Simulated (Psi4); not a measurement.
Cl$_{2}$Pb, charge -1, doublet, at a GFN2-xTB geometry (such geometries of metal compounds can be far from the true shape) (a state made from the parent by changing its charge; the spin is typed, not shown lowest) (core potentials on Pb) (a gas-phase anion, which may not be bound at this level), with bond 2-1 at 1.3 times its length.

Input for Psi4:
```
memory 2 GB

molecule mol {
-1 2
Pb    0.007043   -0.010256    0.425939
Cl    1.920591    2.191465   -1.443467
Cl   -1.512976   -1.633907   -1.042464
}

set {
  basis def2-svp
  reference uhf
}

energy('scf')
print_variables()
```

Problem. What does this run give for the total energy, number of basis functions, <S^2>, nuclear repulsion energy?

Solution. 
```
Property                            Result
-------------------------  ---------------
total energy               -1110.666415 Ha
number of basis functions               62
<S^2>                                0.759
nuclear repulsion energy       161.0444 Eh
```

A gas-phase anion may not be bound at this level; its values then depend on the basis.

These values belong to the state on which the SCF converged, which isn't shown to be the lowest.
